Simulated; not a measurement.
C3H7NSi (`NC#CC[SiH3]`), 12 atoms. Charge 0, multiplicity 1. All runs use 4 threads of an AMD EPYC 7B13 on a shared host. Correlated methods freeze the cores.

(1) How many basis functions does each run have, and how long does it take? RKS CAM-B3LYP-D4/def2-TZVPP energy; RHF-CCSD(T)/def2-TZVPP energy; RKS SPW92 (LDA)/def2-TZVPP energy; RKS PBE0-D4/def2-SVP energy; RKS r2SCAN-D4/def2-TZVPP energy and forces; RHF-CCSD(T)/def2-SVP energy; direct RPA on PBE orbitals/def2-TZVPP energy; RKS PBE0-D4/def2-QZVPP energy; RKS ωB97M-V/def2-QZVPP energy; RKS PBE0-D4/def2-TZVP relaxation (9 steps); RKS B2PLYP (frozen core)/def2-TZVPP energy; RHF-MP2/def2-QZVPP energy. (An estimate is asked.)

Answers

(1) The calculation gave: Other jobs shared the machine, so times are rough.

```
                                level                   job  functions  wall time  peak host memory (GiB)
                 RKS PBE0-D4/def2-SVP                energy        109     0.85 s                    0.59
           RKS SPW92 (LDA)/def2-TZVPP                energy        264      1.1 s                    0.34
          RKS CAM-B3LYP-D4/def2-TZVPP                energy        264      2.8 s                    0.71
             RKS r2SCAN-D4/def2-TZVPP     energy and forces        264      3.6 s                    0.36
                 RHF-CCSD(T)/def2-SVP                energy        109      3.9 s                    0.59
direct RPA on PBE orbitals/def2-TZVPP                energy        264        4 s                    0.62
  RKS B2PLYP (frozen core)/def2-TZVPP                energy        264      4.4 s                    0.67
               RKS PBE0-D4/def2-QZVPP                energy        508      6.5 s                     1.7
               RKS ωB97M-V/def2-QZVPP                energy        508       14 s                     2.1
                   RHF-MP2/def2-QZVPP                energy        508       18 s                     3.2
                RKS PBE0-D4/def2-TZVP  relaxation (9 steps)        203       25 s                    0.51
               RHF-CCSD(T)/def2-TZVPP                energy        264      100 s                     6.5
```
